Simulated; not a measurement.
# Nudged elastic band run: AlB$_{2}$H$_{5}$O

input.yaml

```yaml
crystal:
  periodic: [false, false, false]
  atoms:
    - { symbol: B, position_ang: [-0.506712, 1.759447, -1.322202] }
    - { symbol: O, position_ang: [0.118826, 0.730968, -0.726546] }
    - { symbol: Al, position_ang: [0.908308, -0.596679, 0.055601] }
    - { symbol: B, position_ang: [-0.191908, -1.616773, 1.560776] }
    - { symbol: H, position_ang: [-1.178919, 1.55705, -2.32666] }
    - { symbol: H, position_ang: [-0.39947, 2.885715, -0.851257] }
    - { symbol: H, position_ang: [2.391286, -0.892913, -0.461928] }
    - { symbol: H, position_ang: [-0.906106, -2.5753, 1.317701] }
    - { symbol: H, position_ang: [-0.147003, -1.297914, 2.737314] }
basis:
  gaussian: { orbitals: def2-SVP }
hamiltonian:
  xc: pbe
  dispersion: d4
neb:
  order_check: false
  images: 9
  f_tol: 0.05
  max_iterations: 40
  initial_path: idpp
  final_atoms:
    - { symbol: B, position_ang: [-0.50538737, 1.76303796, -1.3245013] }
    - { symbol: O, position_ang: [0.1128637, 0.73252696, -0.72469337] }
    - { symbol: Al, position_ang: [0.90300707, -0.5965407, 0.05637646] }
    - { symbol: B, position_ang: [-0.19129295, -1.6206968, 1.56430251] }
    - { symbol: H, position_ang: [-1.17568542, 1.56184347, -2.3304779] }
    - { symbol: H, position_ang: [-0.39304384, 2.88966302, -0.85560982] }
    - { symbol: H, position_ang: [2.38576531, -0.89108522, -0.46644194] }
    - { symbol: H, position_ang: [-0.13599058, -1.31070817, 2.74284726] }
    - { symbol: H, position_ang: [-0.91193394, -2.57443952, 1.3209971] }
```

Launched with:

```bash
$ dft run input.yaml --threads 1 --pin off --max-ram 2048MiB --backend cpu --events-out ev --progress --plain --runs-dir out
```

Output, in part (warnings, iteration lines, the closing report on the highest movable image, with atoms numbered from 0):

```
NEB end point (image 0): max|allowed force component| = 2.980e-3 eV/Å (the criterion of neb.relax_end_points is 1.000e-2)
NEB end point (image 10): max|allowed force component| = 1.433e-2 eV/Å (the criterion of neb.relax_end_points is 1.000e-2)
NEB iter   1: max|band force component| = 5.856e-1 eV/Å  barrier→ = 0.1539 eV  barrier← = 0.1538 eV  Δτ_max = 0.1523 Å  (274 SCF iters)
NEB iter   2: max|band force component| = 2.015e-1 eV/Å  barrier→ = 0.0903 eV  barrier← = 0.0902 eV  CI = image 5  Δτ_max = 0.0671 Å  (236 SCF iters)
NEB iter   3: max|band force component| = 3.870e-1 eV/Å  barrier→ = 0.0903 eV  barrier← = 0.0903 eV  CI = image 5  Δτ_max = 0.0302 Å  (236 SCF iters)
NEB iter   4: max|band force component| = 8.223e-2 eV/Å  barrier→ = 0.0779 eV  barrier← = 0.0778 eV  CI = image 5  Δτ_max = 0.0251 Å  (243 SCF iters)
NEB iter   5: max|band force component| = 4.584e-2 eV/Å  barrier→ = 0.0754 eV  barrier← = 0.0754 eV  CI = image 5  Δτ_max = 0.0338 Å  (231 SCF iters)
NEB iter   6: max|band force component| = 4.376e-2 eV/Å  barrier→ = 0.0734 eV  barrier← = 0.0734 eV  CI = image 5  Δτ_max = 0.0338 Å  (26 SCF iters)
NEB iter   7: max|band force component| = 5.435e-2 eV/Å  barrier→ = 0.0721 eV  barrier← = 0.0721 eV  CI = image 5  Δτ_max = 0.0676 Å  (26 SCF iters)
NEB iter   8: max|band force component| = 7.375e-2 eV/Å  barrier→ = 0.0716 eV  barrier← = 0.0716 eV  CI = image 5  Δτ_max = 0.0251 Å  (227 SCF iters)
NEB iter   9: max|band force component| = 2.553e-2 eV/Å  barrier→ = 0.0715 eV  barrier← = 0.0715 eV  CI = image 5  Δτ_max = 0.0000 Å  (464 SCF iters)
Total energy: -10065.16994233 eV, -369.8881729633 hartree
Atom 0 at    -0.269009     1.984079    -1.046353 Å, force    -0.004341     0.004013     0.001858 eV/Å
Atom 1 at     0.148100     0.766541    -0.671133 Å, force     0.008598    -0.005929    -0.005415 eV/Å
Atom 2 at     0.698280    -0.808825    -0.197176 Å, force    -0.003503     0.002586     0.002155 eV/Å
Atom 3 at    -0.289334    -1.717436     1.475082 Å, force     0.001811    -0.001304    -0.001081 eV/Å
Atom 4 at    -1.166212     2.086998    -1.874812 Å, force    -0.000511    -0.000578     0.000947 eV/Å
Atom 5 at     0.250774     2.979178    -0.554908 Å, force    -0.000562    -0.000605     0.001021 eV/Å
Atom 6 at     1.891079    -1.356895    -1.105874 Å, force     0.000019     0.000026     0.000079 eV/Å
Atom 7 at     0.017639    -2.822617     1.887780 Å, force    -0.001420     0.000318     0.001004 eV/Å
Atom 8 at    -1.193015    -1.157421     2.070193 Å, force    -0.000091     0.001473    -0.000570 eV/Å
Dipole moment:     0.020150    -0.295820     0.178188 e Å
```

The forces met the threshold. The band force fell under the threshold earlier too, but the program's further tests of the path sent the band on. A vibrational analysis at the climbing image gives one clearly imaginary mode, 137i cm⁻¹: a first-order saddle point.

Final band (atoms are numbered from 1 in the order of the input):

```tsv
image	path coordinate (Å)	energy (kcal/mol)	dihedral O2–Al3–B4–H9 (°)
0	0.00	0.0	-91
1	0.43	0.1	-74
2	0.87	0.5	-56
3	1.30	1.1	-37
4	1.74	1.5	-19
5	2.17	1.6	0
6	2.60	1.5	18
7	3.03	1.1	37
8	3.46	0.6	55
9	3.89	0.2	73
10	4.33	0.0	90
```

The run took 5.2 min on 1 thread of Intel(R) Xeon(R) Processor @ 2.50GHz (Skylake/Cascade Lake) (shared host), peak memory 0.13 GiB.
